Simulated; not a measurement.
Results of a calculation; reference values are marked as such.
Fl, 114 electrons, occupied as [Rn] 5f14 6d10 7s1 7p2 7d1 (a chosen configuration; the ground configuration is not known).

Code: a radial shooting solver on a logarithmic mesh with Libxc functionals. Model: Dirac Kohn-Sham, PBE, spin-unpolarised, spherical densities, finite nucleus; open shells are shared between the two j in proportion to 2j + 1; Fermi nuclear charge, rms radius 6.1 fm (estimated from 0.836 A^(1/3) + 0.57 fm).

Energy parts (hartree):
| part | energy |
|---|---|
| total | -49745.4019 |
| kinetic | 72515.7333 |
| electron-nucleus | -139121.0029 |
| Hartree | 17589.1500 |
| exchange-correlation | -729.2822 |

Orbitals (lengths in bohr, moments of r in powers of bohr; r(max) is where P^2 peaks; r(90%) holds 90 % of the orbital's charge):
| orbital | occ. | eigenvalue (hartree) | <r^2> | r(90%) | r(max) |
|---|---|---|---|---|---|
| 1s1/2 | 2 | -7383.898 | 0.0001322 | 0.0182 | 0.005021 |
| 2s1/2 | 2 | -1513.714 | 0.001869 | 0.0631 | 0.03342 |
| 2p1/2 | 2 | -1478.759 | 0.001187 | 0.0528 | 0.02144 |
| 2p3/2 | 4 | -1037.278 | 0.002335 | 0.0713 | 0.03385 |
| 3s1/2 | 2 | -407.4224 | 0.01242 | 0.154 | 0.09661 |
| 3p1/2 | 2 | -389.4825 | 0.01077 | 0.146 | 0.08752 |
| 3p3/2 | 4 | -282.4276 | 0.01675 | 0.180 | 0.1115 |
| 3d3/2 | 4 | -253.5222 | 0.01222 | 0.159 | 0.08411 |
| 3d5/2 | 6 | -235.6680 | 0.01373 | 0.167 | 0.08990 |
| 4s1/2 | 2 | -117.5691 | 0.05586 | 0.319 | 0.2142 |
| 4p1/2 | 2 | -108.5953 | 0.05390 | 0.316 | 0.2081 |
| 4p3/2 | 4 | -77.92163 | 0.07780 | 0.377 | 0.2518 |
| 4d3/2 | 4 | -63.80707 | 0.07358 | 0.373 | 0.2377 |
| 4d5/2 | 6 | -58.95444 | 0.08029 | 0.389 | 0.2488 |
| 4f5/2 | 6 | -40.45785 | 0.06831 | 0.370 | 0.2028 |
| 4f7/2 | 8 | -39.02194 | 0.07124 | 0.377 | 0.2075 |
| 5s1/2 | 2 | -31.21067 | 0.2148 | 0.616 | 0.4259 |
| 5p1/2 | 2 | -27.13324 | 0.2215 | 0.629 | 0.4287 |
| 5p3/2 | 4 | -18.24549 | 0.3155 | 0.750 | 0.5100 |
| 5d3/2 | 4 | -12.26595 | 0.3532 | 0.803 | 0.5255 |
| 5d5/2 | 6 | -11.02363 | 0.3856 | 0.840 | 0.5479 |
| 5f5/2 | 6 | -3.93257 | 0.5150 | 0.999 | 0.5840 |
| 5f7/2 | 8 | -3.66170 | 0.5398 | 1.02 | 0.5960 |
| 6s1/2 | 2 | -6.12125 | 0.8747 | 1.24 | 0.8381 |
| 6p1/2 | 2 | -4.60996 | 0.9879 | 1.33 | 0.8757 |
| 6p3/2 | 4 | -2.67912 | 1.519 | 1.66 | 1.067 |
| 6d3/2 | 4 | -0.93110 | 2.468 | 2.17 | 1.254 |
| 6d5/2 | 6 | -0.76872 | 2.838 | 2.34 | 1.328 |
| 7s1/2 | 1 | -0.74531 | 5.022 | 3.04 | 1.872 |
| 7p1/2 | 0.666667 | -0.40664 | 7.226 | 3.71 | 2.145 |
| 7p3/2 | 1.33333 | -0.21269 | 13.33 | 5.08 | 2.846 |
| 7d3/2 | 0.4 | -0.02703 | 83.66 | 13.1 | 6.933 |
| 7d5/2 | 0.6 | -0.02487 | 93.01 | 13.8 | 7.576 |

The highest occupied level is 7d5/2 at -0.677 eV. The density falls to 0.001 e/bohr^3 at r = 4.80 bohr.

Timing: the run behind this needed 0.34 s on one thread (processor not recorded).
